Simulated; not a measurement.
U I, 92 electrons, occupied as [Rn] 5f3 6d1 7s2.

Method: scalar-relativistic Kohn-Sham, RPBE, spin-polarised, spherical densities, finite nucleus; open shells are filled with parallel spins first (spin-orbit coupling, left out, can overturn this in heavy ions); Fermi nuclear charge, rms radius 5.8571 fm; computed with a radial shooting solver on a logarithmic mesh with Libxc functionals.

Energy parts (eV):
| part | energy |
|---|---|
| total | -760889.39 |
| kinetic | 893583.44 |
| electron-nucleus | -1924919.49 |
| Hartree | 283301.61 |
| exchange-correlation | -12854.94 |

Orbitals (lengths in bohr, moments of r in powers of bohr):
| orbital | occ. | eigenvalue (eV) | <1/r> | <r> |
|---|---|---|---|---|
| 1s up | 1 | -115922.8 | 122.6 | 0.01366 |
| 1s down | 1 | -115922.8 | 122.6 | 0.01366 |
| 2s up | 1 | -21677.77 | 28.90 | 0.05733 |
| 2s down | 1 | -21677.76 | 28.90 | 0.05733 |
| 2p up | 3 | -18022.85 | 24.15 | 0.05340 |
| 2p down | 3 | -18022.84 | 24.15 | 0.05340 |
| 3s up | 1 | -5473.754 | 10.66 | 0.1479 |
| 3s down | 1 | -5473.498 | 10.66 | 0.1479 |
| 3p up | 3 | -4458.423 | 9.319 | 0.1521 |
| 3p down | 3 | -4458.155 | 9.320 | 0.1521 |
| 3d up | 5 | -3574.361 | 8.647 | 0.1383 |
| 3d down | 5 | -3574.151 | 8.647 | 0.1383 |
| 4s up | 1 | -1394.785 | 4.650 | 0.3203 |
| 4s down | 1 | -1394.612 | 4.649 | 0.3203 |
| 4p up | 3 | -1062.875 | 4.093 | 0.3449 |
| 4p down | 3 | -1062.733 | 4.093 | 0.3449 |
| 4d up | 5 | -727.7954 | 3.697 | 0.3580 |
| 4d down | 5 | -727.6406 | 3.697 | 0.3580 |
| 4f up | 7 | -372.6730 | 3.353 | 0.3546 |
| 4f down | 7 | -372.4235 | 3.353 | 0.3546 |
| 5s up | 1 | -309.9263 | 2.092 | 0.6679 |
| 5s down | 1 | -309.0588 | 2.096 | 0.6670 |
| 5p up | 3 | -207.5741 | 1.805 | 0.7520 |
| 5p down | 3 | -206.3963 | 1.809 | 0.7506 |
| 5d up | 5 | -99.5072 | 1.495 | 0.8842 |
| 5d down | 5 | -97.9721 | 1.500 | 0.8820 |
| 5f up | 3 | -3.9883 | 0.9119 | 1.485 |
| 5f down | 0 | -2.2210 | 0.9013 | 1.525 |
| 6s up | 1 | -48.4256 | 0.8948 | 1.472 |
| 6s down | 1 | -46.5555 | 0.8921 | 1.475 |
| 6p up | 3 | -23.8515 | 0.7112 | 1.815 |
| 6p down | 3 | -22.2013 | 0.7063 | 1.827 |
| 6d up | 1 | -2.6598 | 0.4076 | 3.193 |
| 6d down | 0 | -1.6829 | 0.3767 | 3.518 |
| 7s up | 1 | -4.4155 | 0.3120 | 4.018 |
| 7s down | 1 | -3.7452 | 0.2967 | 4.214 |

The highest occupied level is 6d up at -2.660 eV. For comparison, the ionisation energy in NIST's Atomic Spectra Database is 6.194 eV (measured). In exact Kohn-Sham theory the highest level is minus the ionisation energy, but local and semilocal functionals leave it too shallow, through self-interaction and a potential that decays too fast; potentials with the right tail come closer. Summed over all electrons, <r^2> = 105.0 bohr^2, which gives a Langevin (diamagnetic) susceptibility term of -83.1 x 10^-6 cm^3/mol. The density falls to 0.001 e/bohr^3 at r = 5.36 bohr. The electron density at the nucleus is 6.772e+06 e/bohr^3 (large components only). Spin moment in Bohr magnetons: 4.

Cost: the run behind this took 0.37 s (wall time) on one thread (processor not recorded).
